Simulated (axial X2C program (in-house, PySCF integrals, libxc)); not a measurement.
## Which molecule has these constants?

All values come from calculations with an in-house relativistic program for diatomic molecules, spin-free (one-electron X2C) or two-component (2c: spin–orbit coupling with atomic mean-field Coulomb and Gaunt terms, which also bring small scalar terms), in Dyall basis sets with cores contracted in-house; open shells are unrestricted.

A two-component CCSD(T) calculation in a Dyall 3-zeta basis gave Re = 2.762 Å, ωe = 282.5 cm⁻¹, De = 0.68 eV, Ω = 3/2.

Question: Which molecule is it?
A. LiAt⁺
B. LiI⁺
C. LiBr⁺

Answer: B. The others have LiBr⁺ 2.557 Å and 289.0 cm⁻¹ (Ω = 3/2); LiAt⁺ 2.862 Å and 272.6 cm⁻¹ (Ω = 3/2).

Frozen shells (counts by l): LiI⁺ I 4s3p2d, Li 1s, 7 electrons correlated; LiBr⁺ Br 3s2p1d, Li 1s, 7 electrons correlated; LiAt⁺ At 5s4p3d1f, Li 1s, 7 electrons correlated. Coupled cluster in natural virtuals with an MP2 remainder. Where the outer core of a metal is frozen, bonds come out longer and ionisation energies lower.

Each entry is the lowest single determinant of a limited PBE0 search at one distance. De goes to single-determinant-based atoms at the same level (for ions the charge split of lowest energy) and is withheld (n/a) where an atom does not fit its ground term or J level. Main or longest-lived isotopes.

Timing: 3 timed runs behind this (inputs of 2 atoms) needed 3.8 to 11 s of wall time each, on one thread of various AMD EPYC and Arm Neoverse processors. The hosts were shared with other jobs, which can slow a run.
